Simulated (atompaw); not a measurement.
**How hard is this cobalt (Co) PAW (atompaw) potential?**

- Element: Co (Z = 27)
- Generator: atompaw 4.2.0.5
- Type: PAW
- Functional: LDA (PW92)
- Relativity: scalar-relativistic
- Frozen core: [Ne] 3s2
- Valence charge: 15
- Reference configuration: 3p6 3d7 4s1.5 4p0 (charge +0.5)
- Partial waves: 4s (bound): rc 2.55 bohr; 4s channel at 4.5 Ry: rc 2.35 bohr; 3p (bound): rc 0.95 bohr; 4p (bound, empty): rc 1.30 bohr; 3d (bound): rc 1.80 bohr; 3d channel at 2.95 Ry: rc 1.80 bohr; 4f channel at -0.1 Ry: rc 2.55 bohr; 4f channel at 0.8 Ry: rc 2.55 bohr
- Local potential: bessel scheme, radius 1.70 bohr
- Core correction: smooth core density matched at 1.40 bohr
- Augmentation charge: besselshape compensation charge, radius 2.40 bohr; PAW radius 2.55 bohr; waves and projectors: custom polynom gramschmidtortho

The pseudo-atom Hamiltonian at the reference potential is diagonalised in spherical Bessel functions j_l(qr) that vanish at 20 bohr, with q² up to the cutoff. All-electron valence levels (Ry): 4s -0.6797, 3p -5.1282, 4p -0.3212, 3d -0.9323.

Q: How do the lowest levels (Ry) of each channel move with the cutoff, and are there ghosts?

A:

```json
{"cutoff (Ry)": "8", "s #1": "-0.6795", "p #1": "-1.3814", "p #2": "-0.1579", "d #1": "-0.0471", "d #2": "0.0323", "f #1": "0.0357", "f #2": "0.1469", "Σ f·Δε (mRy)": "28677.6"}
{"cutoff (Ry)": "12", "s #1": "-0.6797", "p #1": "-1.6518", "p #2": "-0.1966", "d #1": "-0.0932", "d #2": "-0.0015", "f #1": "0.0357", "f #2": "0.1469", "Σ f·Δε (mRy)": "26732.1"}
{"cutoff (Ry)": "18", "s #1": "-0.6797", "p #1": "-1.9826", "p #2": "-0.2465", "d #1": "-0.8181", "d #2": "-0.0364", "f #1": "0.0357", "f #2": "0.1469", "Σ f·Δε (mRy)": "19673.4"}
{"cutoff (Ry)": "30", "s #1": "-0.6797", "p #1": "-3.5978", "p #2": "-0.3147", "d #1": "-0.9303", "d #2": "-0.0369", "f #1": "0.0357", "f #2": "0.1469", "Σ f·Δε (mRy)": "9196.8"}
{"cutoff (Ry)": "40", "s #1": "-0.6797", "p #1": "-4.7128", "p #2": "-0.3207", "d #1": "-0.9311", "d #2": "-0.0369", "f #1": "0.0357", "f #2": "0.1469", "Σ f·Δε (mRy)": "2501.3"}
{"cutoff (Ry)": "50", "s #1": "-0.6797", "p #1": "-5.0555", "p #2": "-0.3210", "d #1": "-0.9321", "d #2": "-0.0370", "f #1": "0.0357", "f #2": "0.1469", "Σ f·Δε (mRy)": "437.8"}
{"cutoff (Ry)": "60", "s #1": "-0.6797", "p #1": "-5.1131", "p #2": "-0.3210", "d #1": "-0.9322", "d #2": "-0.0370", "f #1": "0.0357", "f #2": "0.1469", "Σ f·Δε (mRy)": "91.6"}
{"cutoff (Ry)": "80", "s #1": "-0.6797", "p #1": "-5.1270", "p #2": "-0.3211", "d #1": "-0.9323", "d #2": "-0.0370", "f #1": "0.0357", "f #2": "0.1469", "Σ f·Δε (mRy)": "7.5"}
{"cutoff (Ry)": "110", "s #1": "-0.6797", "p #1": "-5.1275", "p #2": "-0.3211", "d #1": "-0.9323", "d #2": "-0.0370", "f #1": "0.0357", "f #2": "0.1469", "Σ f·Δε (mRy)": "4.3"}
{"cutoff (Ry)": "140", "s #1": "-0.6797", "p #1": "-5.1281", "p #2": "-0.3211", "d #1": "-0.9323", "d #2": "-0.0370", "f #1": "0.0357", "f #2": "0.1469", "Σ f·Δε (mRy)": "0.7"}
{"cutoff (Ry)": "180", "s #1": "-0.6797", "p #1": "-5.1282", "p #2": "-0.3211", "d #1": "-0.9323", "d #2": "-0.0370", "f #1": "0.0357", "f #2": "0.1469", "Σ f·Δε (mRy)": "0.2"}
{"cutoff (Ry)": "400", "s #1": "-0.6797", "p #1": "-5.1282", "p #2": "-0.3211", "d #1": "-0.9323", "d #2": "-0.0370", "f #1": "0.0357", "f #2": "0.1469", "Σ f·Δε (mRy)": "0.0"}
```

Result: no extra level below or beside the all-electron valence levels (s, p, d, f tested); 10 mRy is reached at 80 Ry and 1 mRy at 140 Ry.

The atompaw run behind this took 3 s of wall time on one thread (processor not recorded).
